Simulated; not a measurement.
Reactions of C4H11AlO (`CC(C)(C)[O][AlH2]`).

Computed with an electronic-structure code on PBE0-D4/def2-TZVP structures; ΔE is electronic, products minus reactants. CCSD(T)/CBS adds triple-zeta CCSD(T) − MP2 to the extrapolated MP2 energy (def2 sets, frozen cores). This one scheme is used for every species. DFT in def2-TZVPP. One conformer a species, not always the lowest.

| reaction | ωB97X-V (eV) | CCSD(T)/CBS(def2) (eV) |
| --- | --- | --- |
| `CC(C)(C)[O][AlH2]` + `C1N[SiH2]1` → `CN1C[SiH2]1` + `CC(C)[O][AlH2]` | 0.41 | 0.46 |
| `CC(C)(C)[O][AlH2]` + H₂ → `CC(C)[O][AlH2]` + CH₄ | -0.56 | -0.52 |
| `CC(C)(C)[O][AlH2]` → `[OH][AlH2]` + `C=C(C)C` | 0.82 | 0.67 |
| `CC(C)(C)[O][AlH2]` + `CB(F)[SiH3]` → `CB(F)[SiH2][AlH2]` + `CC(C)(C)O` | 1.29 | 1.28 |
| `CC(C)(C)[O][AlH2]` + CH₃NH₂ → `C[NH][AlH2]` + `CC(C)(C)O` | 0.41 | 0.40 |
| `CC(C)(C)[O][AlH2]` + `[OH][Al]([F])[O][SiH3]` → `C[O][Al]([F])[O][SiH3]` + `CC(C)[O][AlH2]` | 0.73 | 0.83 |
| `CC(C)(C)[O][AlH2]` + H₂ → `[AlH3]` + `CC(C)(C)O` | 1.22 | 1.27 |

Largest T1 diagnostic: 0.014, for `CB(F)[SiH2][AlH2]`.

Wall-clock times of runs on species here: PBE0-D4/def2-TZVP vibrational analysis (12 runs), 0.15 s to 4.1 min each. They ran on 2 to 4 threads of various Arm Neoverse and Intel Xeon processors (where recorded). Some shared hosts; development build.
